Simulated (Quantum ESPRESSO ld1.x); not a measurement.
Np XXXIX, configuration [Kr] 4d10 4f9 (the NIST ground configuration). All-electron calculation, Dirac Kohn-Sham, LDA (Slater exchange, Perdew-Zunger correlation), spin-unpolarised, spherical densities, point nucleus; open shells are shared between the two j in proportion to 2j + 1. Program: ld1.x of Quantum ESPRESSO 7.5.

Unscreened Slater integrals over Kohn-Sham orbitals (hartree). Large and small components are both included.

integral,value
"F0(4f7/2,4f7/2)",2.8576
"F2(4f7/2,4f7/2)",1.5145
"F4(4f7/2,4f7/2)",0.98840
"F6(4f7/2,4f7/2)",0.72317
"F0(4f7/2,4f5/2)",2.8758
"F2(4f7/2,4f5/2)",1.5212
"F4(4f7/2,4f5/2)",0.99216
"G2(4f7/2,4f5/2)",1.5051
"G4(4f7/2,4f5/2)",0.98211
"G6(4f7/2,4f5/2)",0.71851
"F0(4f7/2,4d5/2)",2.7351
"F2(4f7/2,4d5/2)",1.3626
"F4(4f7/2,4d5/2)",0.88425
"G1(4f7/2,4d5/2)",1.4157
"G3(4f7/2,4d5/2)",0.96937
"G5(4f7/2,4d5/2)",0.70990
"F0(4f7/2,4d3/2)",2.7762
"F2(4f7/2,4d3/2)",1.3903
"G3(4f7/2,4d3/2)",0.99831
"G5(4f7/2,4d3/2)",0.72871
"F0(4f7/2,4p3/2)",2.7342
"F2(4f7/2,4p3/2)",1.3740
"G2(4f7/2,4p3/2)",1.0902
"G4(4f7/2,4p3/2)",0.79784
"F0(4f5/2,4f5/2)",2.8945
"F2(4f5/2,4f5/2)",1.5287
"F4(4f5/2,4f5/2)",0.99642
"F0(4f5/2,4d5/2)",2.7506
"F2(4f5/2,4d5/2)",1.3625
"F4(4f5/2,4d5/2)",0.88172
"G1(4f5/2,4d5/2)",1.4001
"G3(4f5/2,4d5/2)",0.95921
"G5(4f5/2,4d5/2)",0.70255
"F0(4f5/2,4d3/2)",2.7926
"F2(4f5/2,4d3/2)",1.3912
"G1(4f5/2,4d3/2)",1.4705
"G3(4f5/2,4d3/2)",0.99987
"F0(4f5/2,4p3/2)",2.7493
"F2(4f5/2,4p3/2)",1.3735
"G2(4f5/2,4p3/2)",1.0792
"G4(4f5/2,4p3/2)",0.79049
"F0(4d5/2,4d5/2)",2.6703
"F2(4d5/2,4d5/2)",1.3603
"F4(4d5/2,4d5/2)",0.92280
"F0(4d5/2,4d3/2)",2.7067
"F2(4d5/2,4d3/2)",1.3744
"G2(4d5/2,4d3/2)",1.3635
"G4(4d5/2,4d3/2)",0.92532
"F0(4d5/2,4p3/2)",2.6679
"F2(4d5/2,4p3/2)",1.3650
"G1(4d5/2,4p3/2)",1.6942
"G3(4d5/2,4p3/2)",1.0833
"F0(4d3/2,4d3/2)",2.7452
"F2(4d3/2,4d3/2)",1.3922
"F0(4d3/2,4p3/2)",2.7036
"F2(4d3/2,4p3/2)",1.3766
"G1(4d3/2,4p3/2)",1.6822
"G3(4d3/2,4p3/2)",1.0797
"F0(4p3/2,4p3/2)",2.6725
"F2(4p3/2,4p3/2)",1.3884

Timing: the calculation behind this needed 1.2 s (wall time) on one thread (processor not recorded).
